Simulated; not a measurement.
`N[CH2][Zn][F]` → C• + F• + 4 H• + N• + Zn (atom)  (atomization)

Gas-phase electronic energies from the program, PBE0-D4/def2-TZVP geometries. CCSD(T)/CBS is the MP2 limit (def2-TZVPP, def2-QZVPP) plus CCSD(T) − MP2 in def2-TZVPP, frozen cores. This one scheme is used for every species, atoms too. DFT in def2-TZVPP. B3LYP here is the variant with VWN-RPA as its local correlation; programs differ in this. Open shells (•) are unrestricted, without spin–orbit coupling. Spin–orbit coupling would lower the free atoms: a little for C, F. Scalar relativity is left out up to krypton. One conformer a species, not always the lowest.

`N[CH2][Zn][F]`:

Cartesian coordinates in Å:
```
N 0.690 0.009 -1.056
C 0.341 0.252 0.341
Zn -1.283 -0.688 0.820
F -2.754 -1.547 1.250
H 0.024 0.440 -1.683
H 1.596 0.408 -1.274
H 1.119 -0.185 0.975
H 0.266 1.311 0.626
```

| level | ΔE (kJ/mol) | difference from CCSD(T)/CBS |
| --- | --- | --- |
| PBE-D4 | 2636.1 | 62.8 |
| r2SCAN-D4 | 2575.1 | 1.8 |
| PBE0-D4 | 2567.5 | -5.8 |
| B3LYP-D4 | 2557.5 | -15.8 |
| ωB97X-V | 2586.5 | 13.2 |
| ωB97M-V | 2575.6 | 2.3 |
| B2PLYP | 2539.3 | -34.0 |
| PBE | 2625.2 | 51.9 |
| r2SCAN | 2572.5 | -0.8 |
| PBE0 | 2558.4 | -14.9 |
| B3LYP | 2539.9 | -33.4 |
| HF/def2-TZVPP | 1745.2 | -828.1 |
| MP2/def2-TZVPP | 2554.7 | -18.6 |
| SCS-MP2/def2-TZVPP | 2534.8 | -38.5 |
| CCSD/def2-TZVPP | 2446.1 | -127.2 |
| CCSD(T)/def2-TZVPP | 2488.9 | -84.4 |
| HF/def2-QZVPP | 1757.8 | -815.5 |
| MP2/def2-QZVPP | 2607.6 | 34.3 |
| SCS-MP2/def2-QZVPP | 2593.3 | 20.0 |
| HF/CBS(def2) | 1759.6 | -813.7 |
| MP2/CBS(def2) | 2639.2 | 65.9 |
| CCSD/CBS(def2) | 2530.5 | -42.8 |
| CCSD(T)/CBS | 2573.3 | 0 |

Largest T1 diagnostic among the species: 0.017.

In def2-TZVPP, CCSD(T) changes the Hartree–Fock value by +743.6 kJ/mol (the triples alone add +42.8 kJ/mol) and MP2 by +809.5 kJ/mol; breaking electron pairs costs correlation energy, which Hartree–Fock lacks. The D4 term adds +17.6 kJ/mol with B3LYP and +9.1 kJ/mol with PBE0; it sums over pairs of atoms, weighted by their polarisabilities, and B3LYP, whose exchange is more repulsive, gets the larger term.

For atomizations the MP2-based limit and the directly extrapolated one differ by several kJ/mol either way, and by 10 to 25 for some Ge, Se and Sn compounds, so smaller differences from it don't rank the levels.

Wall times of runs on species here (8 atoms): PBE-D4/def2-TZVPP single point, 2 s; PBE0-D4/def2-TZVPP single point, 2.3 s; B3LYP-D4/def2-TZVPP single point, 3.5 s; wB97X-V/def2-TZVPP single point, 5.5 s; wB97M-V/def2-TZVPP single point, 8.5 s; PBE0-D4/def2-TZVP relaxation, 17 s. They ran on 4 threads of Arm Neoverse V1. The hosts were shared with other jobs. The program was a development build.
